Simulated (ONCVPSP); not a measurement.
**U (Z = 92), ONCV: configuration errors across variants**

```json
{
  "Element": "uranium (U)",
  "Generator": "ONCVPSP 4.0.1",
  "Type": "optimised norm-conserving Vanderbilt (ONCV)",
  "Functional": "LDA (Perdew-Zunger)",
  "Relativity": "scalar-relativistic",
  "Frozen core": "[Xe] 4f14 5d10",
  "Valence charge": "14",
  "Reference configuration": "5f3 6s2 6p6 6d1 7s2",
  "Partial waves": "6s+7s: rc 2.80 bohr, ncon 4, nbas 8, qcut 3.8 1/bohr, 3 projectors, debl 0.7 Ha; 6p: rc 2.95 bohr, ncon 4, nbas 7, qcut 3.8 1/bohr, 2 projectors, debl 2.5 Ha; 6d: rc 4.00 bohr, ncon 5, nbas 10, qcut 3.1 1/bohr, 2 projectors, debl 2.8 Ha; 5f: rc 1.95 bohr, ncon 5, nbas 9, qcut 9.6 1/bohr, 2 projectors, debl 3.3 Ha",
  "Local potential": "polynomial inside 1.90 bohr (lpopt 3, dvloc0 2 Ha)",
  "Core correction": "polynomial model core, fcfact 0.2"
}
```

All-electron excitation energies from the reference (eV): (1) 5f3 6s2 6p6 6d1 7s1 6.931; (2) 5f3 6s2 6p6 6d1 7s0 19.277; (3) 5f3 6s2 6p6 6d2 7s0 8.506.

A true bound ghost makes a file unfit for plane-wave use even where its test errors are small: the radial tests pick states by their node count and pass the ghost by.

Errors AE − PS in meV (a dash: test not solved or not reliable):

```tsv
change	(1)	(2)	(3)	bound ghosts	GHOST(+) flags above zero
base	-3.7	-12	-18	none	d
core correction polynomial model core, fcfact 0.5	-3.7	-13	-18	none	d
f: rc 2.56	-3.9	-14	-18	none	d
d: nbas 8	-5.4	-20	-22	none	d
d: qcut 4.2	-5.0	-17	-26	none	none
local potential polynomial inside 1.50 bohr (lpopt 5, dvloc0 6 Ha)	-7.0	-29	-22	d	s
p: rc 2.04	-3.8	-13	-19	none	d
```

Task: Give the same row for: p: qcut 4.6.

Result: -3.7, -13, -18; bound ghosts: none; GHOST(+) flags above zero: d.

Cost: 8 timed runs behind this took 6.9 to 9.6 s of wall time each (median 7.4 s), on one thread (processor not recorded).
